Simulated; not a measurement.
Consider the formal exchange of groups at a B–F bond: `CCB(C)F` + `CC` → `CBCC` + `CCF`.

Isolated molecules relaxed with PBE0-D4/def2-TZVP; ΔE leaves out vibrations. CCSD(T)/CBS adds triple-zeta CCSD(T) − MP2 to the extrapolated MP2 energy (def2 sets, frozen cores). This one scheme is used for every species. DFT in def2-TZVPP. B3LYP here is the variant with VWN-RPA as its local correlation; programs differ in this. One conformer a species, not always the lowest.

CCSD(T)/CBS gives +233.7 kJ/mol.

Another level gave +235.2 kJ/mol. Which?
A. MP2/def2-TZVPP
B. SCS-MP2/def2-TZVPP
C. B3LYP/def2-TZVPP
D. revPBE-D4/def2-TZVPP

B. SCS-MP2/def2-TZVPP 235.2, revPBE-D4 224.6, B3LYP 230.0, MP2/def2-TZVPP 240.9 kJ/mol.

Largest T1 diagnostic among the species: 0.011.

Leaving LDA and LC-ωPBE aside and taking each functional with its dispersion term where it has one, the values, not all of them listed here, spread over 11.4 kJ/mol, from revPBE-D4 to B97M-V. LDA lies +4.4 kJ/mol from PBE without D4. At CCSD(T), def2-SVP lies +11.6 kJ/mol from the extrapolated value and def2-TZVPP +1.1 kJ/mol.

CCSD(T)/CBS has its own doubt, a few kJ/mol and more with outer-core shells, so smaller differences from it don't rank the levels.

Wall-clock times of runs on species here (8 to 13 atoms): revPBE-D4/def2-TZVPP single point (4 runs), 0.6 to 2.4 s each; PBE0-D4/def2-TZVP vibrational analysis (4 runs), 20 s to 2.7 min each. They ran on 2 to 4 threads of Intel Xeon at 2.6 GHz (where recorded). Some hosts were shared, so the times are rough. The program was a development build.
